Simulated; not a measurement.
Pulling on the In1–H2 bond in H6InN (SMILES N.[InH3]) (multiplicity 1 held, fragments rigid). Energies count from the point at 1.741 Å.
Geometry at that point (charge 0, multiplicity 1):
```json
[
 {"atom": "In", "x (Å)": "-0.3196", "y (Å)": "-0.0495", "z (Å)": "0.2361"},
 {"atom": "H", "x (Å)": "0.5399", "y (Å)": "-0.8025", "z (Å)": "1.5501"},
 {"atom": "H", "x (Å)": "-0.7235", "y (Å)": "1.6402", "z (Å)": "0.3527"},
 {"atom": "H", "x (Å)": "-1.2110", "y (Å)": "-1.0539", "z (Å)": "-0.8723"},
 {"atom": "N", "x (Å)": "1.6192", "y (Å)": "0.2510", "z (Å)": "-1.1964"},
 {"atom": "H", "x (Å)": "1.3560", "y (Å)": "0.6955", "z (Å)": "-2.0691"},
 {"atom": "H", "x (Å)": "2.0478", "y (Å)": "-0.6421", "z (Å)": "-1.4135"},
 {"atom": "H", "x (Å)": "2.3147", "y (Å)": "0.8332", "z (Å)": "-0.7427"}
]
```

Signs of static correlation in def2-TZVPP, with CASSCF(2,2), from runs.

```json
[
 {"R (Å)": "1.393", "T1 of restricted CCSD": "0.008", "⟨S²⟩ of UHF": "0.000", "largest double amplitude of restricted CCSD": "0.026", "weight of the CASSCF reference in MRCISD": "0.904", "CASSCF natural occupations": "1.98 0.02"},
 {"R (Å)": "1.567", "T1 of restricted CCSD": "0.008", "⟨S²⟩ of UHF": "0.000", "largest double amplitude of restricted CCSD": "0.027", "weight of the CASSCF reference in MRCISD": "0.904", "CASSCF natural occupations": "1.98 0.02"},
 {"R (Å)": "1.741", "T1 of restricted CCSD": "0.008", "⟨S²⟩ of UHF": "0.000", "largest double amplitude of restricted CCSD": "0.026", "weight of the CASSCF reference in MRCISD": "0.904", "CASSCF natural occupations": "1.97 0.03"},
 {"R (Å)": "1.915", "T1 of restricted CCSD": "0.008", "⟨S²⟩ of UHF": "0.000", "largest double amplitude of restricted CCSD": "0.042", "weight of the CASSCF reference in MRCISD": "0.904", "CASSCF natural occupations": "1.96 0.04"},
 {"R (Å)": "2.090", "T1 of restricted CCSD": "0.009", "⟨S²⟩ of UHF": "0.000", "largest double amplitude of restricted CCSD": "0.053", "weight of the CASSCF reference in MRCISD": "0.904", "CASSCF natural occupations": "1.95 0.05"},
 {"R (Å)": "2.351", "T1 of restricted CCSD": "0.011", "⟨S²⟩ of UHF": "0.000", "largest double amplitude of restricted CCSD": "0.052", "weight of the CASSCF reference in MRCISD": "0.904", "CASSCF natural occupations": "1.92 0.08"},
 {"R (Å)": "2.612", "T1 of restricted CCSD": "0.015", "⟨S²⟩ of UHF": "___", "largest double amplitude of restricted CCSD": "0.134", "weight of the CASSCF reference in MRCISD": "0.904", "CASSCF natural occupations": "1.88 0.12"},
 {"R (Å)": "3.047", "T1 of restricted CCSD": "0.027", "⟨S²⟩ of UHF": "0.712", "largest double amplitude of restricted CCSD": "0.178", "weight of the CASSCF reference in MRCISD": "0.905", "CASSCF natural occupations": "1.78 0.22"},
 {"R (Å)": "3.483", "T1 of restricted CCSD": "___", "⟨S²⟩ of UHF": "0.892", "largest double amplitude of restricted CCSD": "0.362", "weight of the CASSCF reference in MRCISD": "0.905", "CASSCF natural occupations": "1.62 0.38"},
 {"R (Å)": "4.005", "T1 of restricted CCSD": "0.081", "⟨S²⟩ of UHF": "0.969", "largest double amplitude of restricted CCSD": "0.566", "weight of the CASSCF reference in MRCISD": "0.906", "CASSCF natural occupations": "1.41 0.59"},
 {"R (Å)": "4.702", "T1 of restricted CCSD": "0.122", "⟨S²⟩ of UHF": "0.997", "largest double amplitude of restricted CCSD": "0.859", "weight of the CASSCF reference in MRCISD": "0.906", "CASSCF natural occupations": "1.19 0.81"},
 {"R (Å)": "5.572", "T1 of restricted CCSD": "0.148", "⟨S²⟩ of UHF": "1.003", "largest double amplitude of restricted CCSD": "1.103", "weight of the CASSCF reference in MRCISD": "0.906", "CASSCF natural occupations": "1.07 0.93"}
]
```

Problem. Fill in the missing entries.

Solution. 
- 2.612, ⟨S²⟩ of UHF: 0.258
- 3.483, T1 of restricted CCSD: 0.048

Doubts at one or more of the structures used: a restricted determinant that unrestricted orbitals would lower (R-CCSD(T)/def2-TZVPP); other coupled-cluster roots lie near (R-CCSD(T)/def2-TZVPP); T1 above 0.05 (R-CCSD(T)/def2-TZVPP, U-CCSD(T)/def2-TZVPP); a spin-contaminated determinant (U-CCSD(T)/def2-TZVPP).
